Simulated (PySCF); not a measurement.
**At (astatine, neutral) across methods**

[Xe] 4f14 5d10 6s1 6p6, 2S determinant (an excited configuration). All numbers are calculated (PySCF 2.14, a scalar-relativistic core potential, in aug-cc-pwCVDZ-PP with ECP60MDF).

| method | E (hartree) | mean ε 6s α (eV) | mean ε 6p α (eV) | mean ε 6p β (eV) | Σ⟨r²⟩ (bohr²) | ⟨S²⟩ |
| --- | --- | --- | --- | --- | --- | --- |
| r2SCAN | -262.1039 | -21.473 | -8.031 | -7.228 | 71.39 | 0.758 |
| BP86 | -262.1647 | -20.705 | -7.703 | -7.197 | 71.42 | 0.752 |
| HSE06 | -261.9876 | -22.283 | -8.418 | -7.481 | 71.64 | 0.755 |
| PBEsol | -261.7762 | -20.653 | -7.607 | -7.084 | 71.36 | 0.752 |
| PBE0 | -261.9895 | -22.767 | -8.849 | -7.873 | 71.50 | 0.755 |
| MN15 | -261.4240 | -24.164 | -9.393 | -8.373 | 71.69 | 0.754 |
| PBE | -262.0202 | -20.571 | -7.587 | -7.051 | 71.51 | 0.752 |
| LDA | -261.6829 | -20.835 | -7.719 | -7.251 | 71.41 | 0.751 |
| UHF | -260.81580 | -28.471 | -11.881 | -9.221 | 73.16 | 0.785 |

Energies and moments cover only the electrons outside the core potential. Spin-orbit coupling, which splits the p, d and f shells strongly at this Z, is absent.
